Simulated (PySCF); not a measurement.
H3AlF2S (SMILES S.[F][AlH][F]), singlet, geometry from GFN2-xTB (such geometries of metal compounds can be far from the true shape), with bond 7-5 at 1.4 times its length; CASSCF(10,8)/6-31G (PySCF).

Input for PySCF:
```python
from pyscf import gto, scf, mcscf
import numpy

mol = gto.M(
    atom='''
Al    0.299229   -0.607966   -0.635772
H    -0.212924   -2.015694   -0.686163
F     1.738864   -0.319848    0.138334
F    -0.227453    0.496343   -1.749853
S    -1.039392    0.402439    1.279795
H    -0.005410    0.283263    2.110709
H    -0.485928    2.090949    0.702505
''',
    basis='6-31g',
    charge=0,
    spin=0,
    verbose=4,
)

mf = scf.RHF(mol)
mf.kernel()
mc = mcscf.CASSCF(mf, 8, 10)
mc.fix_spin_(ss=0.0)
mc.kernel()
occ = numpy.linalg.eigvalsh(mc.fcisolver.make_rdm1(mc.ci, mc.ncas, mc.nelecas))[::-1]
ss = mc.fcisolver.spin_square(mc.ci, mc.ncas, mc.nelecas)[0]
print('natural occupations', occ.round(4), ' <S^2>', round(ss, 4))
```

Output, abridged:

```
PySCF version 2.14.0

[INPUT] verbose = 4
[INPUT] num. atoms = 7
[INPUT] num. electrons = 50
[INPUT] charge = 0
[INPUT] spin (= nelec alpha-beta = 2S) = 0
[INPUT] symmetry False subgroup None
[INPUT] Mole.unit = angstrom
[INPUT] Symbol           X                Y                Z      unit          X                Y                Z       unit  Magmom
[...]
nuclear repulsion = 214.688398208134
number of shells = 30
number of NR pGTOs = 148
number of NR cGTOs = 50
basis = 6-31g
ecp = {}

******** <class 'pyscf.scf.hf.RHF'> ********
method = RHF
initial guess = minao
damping factor = 0
level_shift factor = 0
DIIS = <class 'pyscf.scf.diis.CDIIS'>
diis_start_cycle = 1
diis_space = 8
diis_damp = 0
SCF conv_tol = 1e-09
SCF conv_tol_grad = None
SCF max_cycles = 50
direct_scf = True
direct_scf_tol = 1e-13
Set gradient conv threshold to 3.16228e-05
Initial guess from minao.
init E= -839.66935376471
[...]
cycle= 1 E= -839.900227397681  delta_E= -0.231  |g|= 0.716  |ddm|= 2.06
[...]
cycle= 2 E= -839.979896155664  delta_E= -0.0797  |g|= 0.447  |ddm|= 0.87
[...]
cycle= 3 E= -840.010580483165  delta_E= -0.0307  |g|= 0.0339  |ddm|= 0.262
[...]
cycle= 4 E= -840.011473001397  delta_E= -0.000893  |g|= 0.00719  |ddm|= 0.0902
[...]
cycle= 5 E= -840.011519161  delta_E= -4.62e-05  |g|= 0.00263  |ddm|= 0.0194
[...]
cycle= 6 E= -840.011524156917  delta_E= -5e-06  |g|= 0.000733  |ddm|= 0.0063
[...]
cycle= 7 E= -840.011524883766  delta_E= -7.27e-07  |g|= 0.000237  |ddm|= 0.00264
[...]
cycle= 8 E= -840.011524971698  delta_E= -8.79e-08  |g|= 0.000125  |ddm|= 0.000853
[...]
cycle= 9 E= -840.011524992859  delta_E= -2.12e-08  |g|= 3.84e-05  |ddm|= 0.000476
[...]
cycle= 10 E= -840.011524995456  delta_E= -2.6e-09  |g|= 6.56e-06  |ddm|= 0.000211
[...]
cycle= 11 E= -840.011524995502  delta_E= -4.59e-11  |g|= 1.31e-06  |ddm|= 2.6e-05
[...]
Extra cycle  E= -840.011524995502  delta_E= -4.55e-13  |g|= 6.25e-07  |ddm|= 2.6e-06
converged SCF energy = -840.011524995502

******** <class 'pyscf.mcscf.mc1step.CASSCF'> ********
CAS (5e+5e, 8o), ncore = 20, nvir = 22
max_cycle_macro = 50
max_cycle_micro = 4
conv_tol = 1e-07
conv_tol_grad = None
orbital rotation max_stepsize = 0.02
orbital rotation threshold for CI restart = 0.01
augmented hessian ah_max_cycle = 30
augmented hessian ah_conv_tol = 1e-12
augmented hessian ah_linear dependence = 1e-14
augmented hessian ah_level shift = 1e-08
augmented hessian ah_start_tol = 2.5
augmented hessian ah_start_cycle = 3
augmented hessian ah_grad_trust_region = 3
kf_trust_region = 3
kf_interval = 4
ci_response_space = 4
ci_grad_trust_region = 3
with_dep4 0
natorb = False
canonicalization = True
sorting_mo_energy = False
ao2mo_level = 2
internal_rotation = False
******** <class 'pyscf.fci.addons.SpinPenaltyFCISolver'> ********
max. cycles = 50
conv_tol = 1e-08
davidson only = True
linear dependence = 1e-12
level shift = 0.001
max iter space = 12
nroots = 1
pspace_size = 400
spin = None
CASCI E = -840.036023080510  S^2 = 0.0000000
Set conv_tol_grad to 0.000316228
macro iter   1 ( 21 JK    4 micro), CASSCF E = -840.051373640541  dE = -1.53505600e-02  S^2 = 0.0000000
               |grad[o]|=0.0439  |grad[c]|=0.0188  |ddm|=0.047  |maxRot[o]|=0.155
macro iter   2 ( 21 JK    4 micro), CASSCF E = -840.058894412141  dE = -7.52077160e-03  S^2 = 0.0000000
               |grad[o]|=0.0212  |grad[c]|=0.0224  |ddm|=0.0166  |maxRot[o]|=0.191
macro iter   3 ( 21 JK    4 micro), CASSCF E = -840.064359029328  dE = -5.46461719e-03  S^2 = 0.0000000
               |grad[o]|=0.0193  |grad[c]|=0.0205  |ddm|=0.00983  |maxRot[o]|=0.124
macro iter   4 ( 21 JK    4 micro), CASSCF E = -840.071158140987  dE = -6.79911166e-03  S^2 = 0.0000000
               |grad[o]|=0.017  |grad[c]|=0.012  |ddm|=0.0203  |maxRot[o]|=0.308
macro iter   5 ( 12 JK    3 micro), CASSCF E = -840.075425841397  dE = -4.26770041e-03  S^2 = 0.0000000
               |grad[o]|=0.016  |grad[c]|=0.00431  |ddm|=0.0089  |maxRot[o]|=0.115
[...]
               |grad[o]|=0.00134  |grad[c]|=0.00228  |ddm|=0.00103  |maxRot[o]|=0.0699
macro iter  21 (  7 JK    2 micro), CASSCF E = -840.084162350952  dE = -7.08101107e-05  S^2 = 0.0000000
               |grad[o]|=0.000989  |grad[c]|=0.00307  |ddm|=0.000936  |maxRot[o]|=0.0699
macro iter  22 (  5 JK    2 micro), CASSCF E = -840.084174616527  dE = -1.22655748e-05  S^2 = 0.0000000
               |grad[o]|=0.000517  |grad[c]|=0.000766  |ddm|=0.000275  |maxRot[o]|= 0.03
macro iter  23 (  7 JK    2 micro), CASSCF E = -840.084179123470  dE = -4.50694392e-06  S^2 = 0.0000000
               |grad[o]|=0.000231  |grad[c]|=0.00301  |ddm|=0.000488  |maxRot[o]|=0.0598
macro iter  24 (  7 JK    2 micro), CASSCF E = -840.084184447050  dE = -5.32357922e-06  S^2 = 0.0000000
               |grad[o]|=0.000517  |grad[c]|=0.00276  |ddm|=0.000432  |maxRot[o]|=0.0699
macro iter  25 (  7 JK    2 micro), CASSCF E = -840.084193467443  dE = -9.02039335e-06  S^2 = 0.0000000
               |grad[o]|=0.000448  |grad[c]|=0.00124  |ddm|=0.000531  |maxRot[o]|=0.0699
macro iter  26 (  7 JK    2 micro), CASSCF E = -840.084206474637  dE = -1.30071942e-05  S^2 = 0.0000000
               |grad[o]|=0.000433  |grad[c]|=0.000628  |ddm|=0.000677  |maxRot[o]|=0.0699
macro iter  27 (  7 JK    2 micro), CASSCF E = -840.084224471040  dE = -1.79964023e-05  S^2 = 0.0000000
               |grad[o]|=0.000474  |grad[c]|=0.00235  |ddm|=0.000815  |maxRot[o]|=0.0699
macro iter  28 (  7 JK    2 micro), CASSCF E = -840.084248991057  dE = -2.45200172e-05  S^2 = 0.0000000
               |grad[o]|=0.000569  |grad[c]|=0.00408  |ddm|=0.000945  |maxRot[o]|=0.0699
macro iter  29 (  7 JK    2 micro), CASSCF E = -840.084281829629  dE = -3.28385721e-05  S^2 = 0.0000000
               |grad[o]|=0.00071  |grad[c]|=0.00542  |ddm|=0.00103  |maxRot[o]|=0.0699
macro iter  30 (  7 JK    2 micro), CASSCF E = -840.084324915933  dE = -4.30863042e-05  S^2 = 0.0000000
               |grad[o]|=0.000938  |grad[c]|=0.00607  |ddm|=0.00108  |maxRot[o]|=0.0699
macro iter  31 (  7 JK    2 micro), CASSCF E = -840.084379504466  dE = -5.45885330e-05  S^2 = 0.0000000
               |grad[o]|=0.00116  |grad[c]|=0.00578  |ddm|=0.00107  |maxRot[o]|=0.0698
macro iter  32 (  7 JK    2 micro), CASSCF E = -840.084444252412  dE = -6.47479457e-05  S^2 = 0.0000000
               |grad[o]|=0.00141  |grad[c]|=0.00429  |ddm|=0.00102  |maxRot[o]|=0.0698
macro iter  33 (  7 JK    2 micro), CASSCF E = -840.084513173447  dE = -6.89210358e-05  S^2 = 0.0000000
               |grad[o]|=0.00152  |grad[c]|=0.00178  |ddm|=0.000897  |maxRot[o]|=0.0698
macro iter  34 (  7 JK    2 micro), CASSCF E = -840.084574567286  dE = -6.13938381e-05  S^2 = 0.0000000
               |grad[o]|=0.00148  |grad[c]|=0.00144  |ddm|=0.000803  |maxRot[o]|=0.0698
macro iter  35 (  7 JK    2 micro), CASSCF E = -840.084613848113  dE = -3.92808279e-05  S^2 = 0.0000000
               |grad[o]|=0.00114  |grad[c]|=0.00418  |ddm|=0.000712  |maxRot[o]|=0.0698
macro iter  36 (  6 JK    2 micro), CASSCF E = -840.084622091032  dE = -8.24291897e-06  S^2 = 0.0000000
               |grad[o]|=0.000605  |grad[c]|=0.00219  |ddm|=0.000419  |maxRot[o]|=0.0424
macro iter  37 ( 13 JK    2 micro), CASSCF E = -840.084622229588  dE = -1.38555379e-07  S^2 = 0.0000000
               |grad[o]|=0.000213  |grad[c]|=7e-05  |ddm|=0.000126  |maxRot[o]|=0.00381
macro iter  38 (  7 JK    1 micro), CASSCF E = -840.084622277926  dE = -4.83383928e-08  S^2 = 0.0000000
               |grad[o]|=0.000141  |grad[c]|=3.38e-05  |ddm|=4.98e-06  |maxRot[o]|=0.00375
1-step CASSCF converged in  38 macro (365 JK  90 micro) steps
CASSCF canonicalization
Density matrix diagonal elements [1.99516736 1.97303093 1.9245443  1.95306456 1.98627191 0.11713563
 0.02178593 0.02899939]
CASSCF energy = -840.084622277926
CASCI E = -840.084622277926  E(CI) = -20.2607269894131  S^2 = 0.0000000
natural occupations [1.9993 1.9978 1.9802 1.972  1.884  0.1173 0.0293 0.02  ]  <S^2> 0.0
```
